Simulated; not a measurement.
All-electron atom: Bi I in [Hg] 6p3 (the NIST ground configuration). Method: scalar-relativistic Kohn-Sham, SCAN, spin-polarised, spherical densities, finite nucleus; open shells are filled with parallel spins first (spin-orbit coupling, left out, can overturn this in heavy ions); meta-GGA in the generalised Kohn-Sham scheme; Fermi nuclear charge, rms radius 5.5211 fm; computed with a radial shooting solver on a logarithmic mesh with Libxc functionals.

Unscreened Slater integrals over Kohn-Sham orbitals (eV). They are taken over the spin-up orbitals.

F0(6p,6p): 8.2699
F2(6p,6p): 4.4131
F0(6p,6s): 9.3210
G1(6p,6s): 5.6016
F0(6p,5d): 10.366
F2(6p,5d): 3.0078
G1(6p,5d): 1.1443
G3(6p,5d): 0.95170
F0(6p,5p): 10.612
F2(6p,5p): 2.2241
G0(6p,5p): 0.35483
G2(6p,5p): 0.47661
F0(6s,6s): 11.070
F0(6s,5d): 13.263
G2(6s,5d): 2.6413
F0(6s,5p): 13.786
G1(6s,5p): 0.98095
F0(5d,5d): 19.829
F2(5d,5d): 10.330
F4(5d,5d): 6.8935
F0(5d,5p): 22.198
F2(5d,5p): 11.214
G1(5d,5p): 13.688
G3(5d,5p): 8.5234
F0(5p,5p): 25.796
F2(5p,5p): 13.930

Derived for the open shells (J is the average intra-shell exchange parameter used in DFT+U). 6p: J = F2/5 = 0.8826 eV.

Timing: the run behind this took 0.5 s of wall time on one thread (processor not recorded).
